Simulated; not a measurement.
Reactions of `C[CH2][Mg][O]C`.

Gas-phase electronic energies from the program, PBE0-D4/def2-TZVP geometries. CCSD(T)/CBS adds triple-zeta CCSD(T) − MP2 to the extrapolated MP2 energy (def2 sets, frozen cores). This one scheme is used for every species. Functionals use def2-TZVPP. Elements past krypton have def2 core potentials. For In, Mg, Mo, Sn, Te outer-core shells are correlated without core-valence functions, which leaves a few kJ/mol of doubt a bond. One conformer a species, not always the lowest.

```json
{"reaction": "`C[CH2][Mg][O]C` + `[SiH3][TeH]` → `CC[Te][SiH3]` + `C[O][MgH]`", "CCSD(T)/CBS(def2) (kJ/mol)": "3"}
{"reaction": "`C[CH2][Mg][O]C` + `SC[SiH2]S` → `C[O][Mg][SH]` + `CCC[SiH2]S`", "CCSD(T)/CBS(def2) (kJ/mol)": "-170"}
{"reaction": "`C[CH2][Mg][O]C` + CH₄ → `C[CH2][Mg][CH3]` + CH₃OH", "CCSD(T)/CBS(def2) (kJ/mol)": "145"}
{"reaction": "`C[CH2][Mg][O]C` + `C[SiH](O)O` → `C[CH2][Mg][OH]` + `CO[SiH](C)O`", "CCSD(T)/CBS(def2) (kJ/mol)": "0"}
{"reaction": "`C[CH2][Mg][O]C` + `O[SiH](O)[SiH3]` → `CO[SiH](O)[SiH3]` + `C[O][Mg][CH3]`", "CCSD(T)/CBS(def2) (kJ/mol)": "31"}
{"reaction": "`C[CH2][Mg][O]C` + `N=CCl` → `C/N=C/Cl` + `C[O][Mg][CH3]`", "CCSD(T)/CBS(def2) (kJ/mol)": "-6"}
{"reaction": "`C[CH2][Mg][O]C` + `[NH2][Sn]([NH2])([F])[F]` → `C[CH2][Mg][NH2]` + `C[O][Sn]([NH2])([F])[F]`", "CCSD(T)/CBS(def2) (kJ/mol)": "?"}
{"reaction": "`C[CH2][Mg][O]C` + `[CH3][In]([OH])[OH]` → `C[CH2][In]([OH])[OH]` + `C[CH2][Mg][OH]`", "CCSD(T)/CBS(def2) (kJ/mol)": "?"}
{"reaction": "`C[CH2][Mg][O]C` + `[O]=[Mo](=[O])([F])[F]` → `C[CH2][Mg][F]` + `C[O][Mo](=[O])(=[O])[F]`", "CCSD(T)/CBS(def2) (kJ/mol)": "?"}
{"reaction": "`C[CH2][Mg][O]C` + `CCC(=O)O` → `CCOC(=O)CC` + `C[O][MgH]`", "CCSD(T)/CBS(def2) (kJ/mol)": "42"}
```

(1) Fill in the missing values. (Best estimate.)

Largest T1 diagnostic: 0.025, for `[O]=[Mo](=[O])([F])[F]`.

Results:

(1) The program gave: `C[CH2][Mg][O]C` + `[NH2][Sn]([NH2])([F])[F]` → `C[CH2][Mg][NH2]` + `C[O][Sn]([NH2])([F])[F]`: +53.7 kJ/mol; `C[CH2][Mg][O]C` + `[CH3][In]([OH])[OH]` → `C[CH2][In]([OH])[OH]` + `C[CH2][Mg][OH]`: -44.1 kJ/mol; `C[CH2][Mg][O]C` + `[O]=[Mo](=[O])([F])[F]` → `C[CH2][Mg][F]` + `C[O][Mo](=[O])(=[O])[F]`: -57.8 kJ/mol.

Wall times of runs on species here (5 to 17 atoms): PBE0-D4/def2-TZVPP single point (28 runs), 0.25 to 13 s each on 2 to 4 threads, plus one NVIDIA H100 GPU for 3 of the runs; PBE0-D4/def2-TZVP relaxation (28 runs), 0.85 to 70 s each on 2 to 4 threads, plus one NVIDIA H100 GPU for 5 of the runs; CCSD(T)/def2-TZVPP single point (28 runs), 0.55 s to 8.4 min each on 2 to 4 threads, plus one NVIDIA H100 GPU for 5 of the runs; PBE0-D4/def2-TZVP vibrational analysis (25 runs), 1.7 s to 5.2 min each on 2 to 4 threads, plus one NVIDIA H100 GPU for 2 of the runs. They ran on various AMD EPYC and Arm Neoverse processors (where recorded). Some hosts and some GPUs were shared, and the program was a development build.
